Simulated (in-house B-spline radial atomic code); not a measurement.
**Fr+: [Ar] (3d3/2)4 (3d5/2)5 4s2 4p6 4d10 4f14 5s2 5p6 5d10 6s2 6p6 7s1 (with a hole in an inner shell)**

Method: Dirac-Kohn-Sham PBE0, spherical fractional occupations, Fermi nucleus of rms radius 5.6951 fm. Calculated with an all-electron radial atomic-structure program (B-spline basis).

Screening seen three ways: the hydrogenic charge with the same mean radius, Z_r = [3n² - l(l+1)]/(2<r>), the one with the same energy, Z_e = n√(-2ε), and Slater's rules. Values are occupation-weighted means over j. An effective charge above Z reflects the relativistic contraction of the inner shells.

```json
{"shell": "1s", "electrons": "2", "ε (eV)": "-101400", "<r> (bohr)": "0.0148", "Z_r": "101.32", "Z_e": "86.33", "Slater": "86.70"}
{"shell": "2s", "electrons": "2", "ε (eV)": "-18673", "<r> (bohr)": "0.06146", "Z_r": "97.62", "Z_e": "74.09", "Slater": "82.85"}
{"shell": "2p", "electrons": "6", "ε (eV)": "-16039", "<r> (bohr)": "0.05647", "Z_r": "88.55", "Z_e": "68.67", "Slater": "82.85"}
{"shell": "3s", "electrons": "2", "ε (eV)": "-4678.9", "<r> (bohr)": "0.1593", "Z_r": "84.74", "Z_e": "55.63", "Slater": "75.75"}
{"shell": "3p", "electrons": "6", "ε (eV)": "-3919.7", "<r> (bohr)": "0.1615", "Z_r": "77.42", "Z_e": "50.92", "Slater": "75.75"}
{"shell": "3d", "electrons": "9", "ε (eV)": "-3112.2", "<r> (bohr)": "0.1474", "Z_r": "71.24", "Z_e": "45.37", "Slater": "66.20"}
{"shell": "4s", "electrons": "2", "ε (eV)": "-1166", "<r> (bohr)": "0.3475", "Z_r": "69.07", "Z_e": "37.03", "Slater": "60.10"}
{"shell": "4p", "electrons": "6", "ε (eV)": "-911.12", "<r> (bohr)": "0.3696", "Z_r": "62.24", "Z_e": "32.73", "Slater": "60.10"}
{"shell": "4d", "electrons": "10", "ε (eV)": "-606.98", "<r> (bohr)": "0.386", "Z_r": "54.40", "Z_e": "26.72", "Slater": "48.85"}
{"shell": "4f", "electrons": "14", "ε (eV)": "-290.47", "<r> (bohr)": "0.3871", "Z_r": "46.50", "Z_e": "18.48", "Slater": "37.45"}
{"shell": "5s", "electrons": "2", "ε (eV)": "-250.9", "<r> (bohr)": "0.7409", "Z_r": "50.61", "Z_e": "21.47", "Slater": "30.35"}
{"shell": "5p", "electrons": "6", "ε (eV)": "-172.64", "<r> (bohr)": "0.8284", "Z_r": "44.06", "Z_e": "17.81", "Slater": "30.35"}
{"shell": "5d", "electrons": "10", "ε (eV)": "-78.277", "<r> (bohr)": "0.9991", "Z_r": "34.53", "Z_e": "11.99", "Slater": "16.85"}
{"shell": "6s", "electrons": "2", "ε (eV)": "-42.505", "<r> (bohr)": "1.698", "Z_r": "31.80", "Z_e": "10.61", "Slater": "10.25"}
{"shell": "6p", "electrons": "6", "ε (eV)": "-24.07", "<r> (bohr)": "2.082", "Z_r": "25.46", "Z_e": "7.98", "Slater": "10.25"}
{"shell": "7s", "electrons": "1", "ε (eV)": "-7.5608", "<r> (bohr)": "4.415", "Z_r": "16.65", "Z_e": "5.22", "Slater": "3.20"}
```

The least bound orbital is 7s1/2 at -7.561 eV, and it is also the most diffuse (<r> = 4.415 bohr). The part-filled 3d shell lies below the filled 6p shell in orbital energy.

For the 1s electron the small component carries 11.2 % of the norm, the zero-frequency Breit interaction raises the level by 421.3 eV, self-energy by 280.3 eV, and vacuum polarisation lowers it by 64.58 eV.

Caution: exact exchange at fractional occupations of open shells leaves self-interaction of up to several eV.

Time and hardware: the run behind this took 1.5 s (wall time) on one thread (processor not recorded).
